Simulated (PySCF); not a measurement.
Isomers of C3H7ClO3Si side by side.

PySCF, B3LYP/def2-SVPD, density fitting, gas phase; each molecule at its own GFN2-xTB geometry, one conformer. Singlet excitations by full TDDFT with frozen cores and triplets by Tamm–Dancoff TDDFT. 

Torsions of the conformers computed, which needn't be the lowest (atom-mapped SMILES):
- `[CH3:1][O:2][CH2:3][C:4](=[O:5])[O:6][SiH2:7][Cl:8]`: C1–O2–C3–C4 -70°, O2–C3–C4–O5 4°, C3–C4–O6–Si7 178°, C4–O6–Si7–Cl8 177°
- `[CH3:1][O:2][C:3](=[O:4])[O:5][CH2:6][SiH2:7][Cl:8]`: C1–O2–C3–O4 -1°, O2–C3–O5–C6 180°, C3–O5–C6–Si7 -1°, O5–C6–Si7–Cl8 -179°
- `[CH3:1][O:2][Si@H:3]([Cl:4])[O:5][C:6]([CH3:7])=[O:8]`: C1–O2–Si3–Cl4 -55°, O2–Si3–O5–C6 -162°, Si3–O5–C6–C7 -177°
- `[CH3:1][O:2][Si@@H:3]([Cl:4])[O:5][CH2:6][CH:7]=[O:8]`: C1–O2–Si3–Cl4 57°, O2–Si3–O5–C6 48°, Si3–O5–C6–C7 -171°, O5–C6–C7–O8 -179°
- `[CH3:1][O:2][Si:3]([Cl:4])([CH:5]=[O:6])[O:7][CH3:8]`: C1–O2–Si3–Cl4 -62°, O2–Si3–C5–O6 -41°, O2–Si3–O7–C8 64°

The conformers of `Cl[Si@H]1OCCOCO1`, `O=C(O)[SiH2]OCCCl`, `CO[C@@H]1CO[Si@@H](Cl)O1`, `C[Si]1(Cl)OCOCO1`, `O[Si@H]1OC[C@H](Cl)CO1` and `CO[C@@H]1CO[Si@H](Cl)O1` aren't listed.

Reference: `Cl[Si@H]1OCCOCO1`, with HOMO energy -7.92 eV, LUMO energy 0.27 eV, lowest singlet excitation 7.31 eV, lowest triplet excitation 7.17 eV and mean polarisability 80.7 au.

Changes against it:

| molecule | Δ electronic energy (kcal/mol) | Δ HOMO energy (eV) | Δ LUMO energy (eV) | Δ lowest singlet excitation (eV) | Δ lowest triplet excitation (eV) | Δ mean polarisability (au) |
| --- | --- | --- | --- | --- | --- | --- |
| C[Si]1(Cl)OCOCO1 | -14.0 | -0.19 | -0.09 | +0.14 | +0.13 | -0.3 |
| COC(=O)OC[SiH2]Cl | +30.5 | -0.20 | -0.39 | -0.06 | -0.40 | +7.1 |
| O[Si@H]1OC[C@H](Cl)CO1 | -7.0 | -0.20 | -0.48 | -0.38 | -0.68 | -0.1 |
| CO[C@@H]1CO[Si@H](Cl)O1 | +3.3 | +0.03 | 0.00 | 0.00 | 0.00 | +0.1 |
| O[Si@H]1OC[C@@H](Cl)CO1 | -6.2 | -0.18 | -0.27 | -0.24 | -0.64 | -1.3 |
| CO[Si@H](Cl)OC(C)=O | -19.7 | -0.05 | -0.76 | -1.61 | -1.96 | +2.2 |
| CO[Si@@H](Cl)OCC=O | +6.3 | +0.39 | -1.69 | -3.05 | -3.51 | +3.3 |
| CO[Si](Cl)(C=O)OC | +6.9 | +0.97 | -2.31 | -4.12 | -4.66 | +2.8 |

Rows whose labels were lost:

```csv
row,Δ electronic energy (kcal/mol),Δ HOMO energy (eV),Δ LUMO energy (eV),Δ lowest singlet excitation (eV),Δ lowest triplet excitation (eV),Δ mean polarisability (au)
P,+20.0,+0.40,-0.95,-1.80,-2.11,+4.7
Q,+3.5,-0.09,+0.03,+0.08,+0.09,+0.3
R,+43.1,+0.39,-1.26,-2.34,-2.84,+5.4
```

**Question.** Which row belongs to which of `O=C(O)[SiH2]OCCCl`, `CO[C@@H]1CO[Si@@H](Cl)O1` and `COCC(=O)O[SiH2]Cl`?

**Answer.** P = `COCC(=O)O[SiH2]Cl`, Q = `CO[C@@H]1CO[Si@@H](Cl)O1` and R = `O=C(O)[SiH2]OCCCl`. P and Q are told apart most clearly by the lowest triplet excitation (-2.11 against +0.09 eV); P and R are told apart most clearly by the electronic energy (+20.0 against +43.1 kcal/mol); Q and R are told apart most clearly by the electronic energy (+3.5 against +43.1 kcal/mol); Q comes close to the labelled row of `CO[C@@H]1CO[Si@H](Cl)O1` in every column.

**Question.** Fit a straight line for the change of the lowest triplet excitation against that of the lowest singlet excitation over the labelled rows, and test it on P, Q and R.

**Answer.** Over the 8 labelled rows the slope is 1.09 eV/eV, the intercept -0.20 eV, r = 1.00 and the standard error 0.15 eV. P: predicted -2.16, computed -2.11 eV; Q: predicted -0.11, computed +0.09 eV; R: predicted -2.74, computed -2.84 eV. The mean miss is 0.11 eV, against 1.2 eV for guessing the labelled rows' mean: the line carries over to these rows.

Cost: 12 timed runs behind this (TDDFT B3LYP/def2-SVPD; inputs of 15 atoms) took 89 s to 1.8 min of wall time each (median 95 s), on one thread of Arm Neoverse N1. The hosts were shared with other jobs.
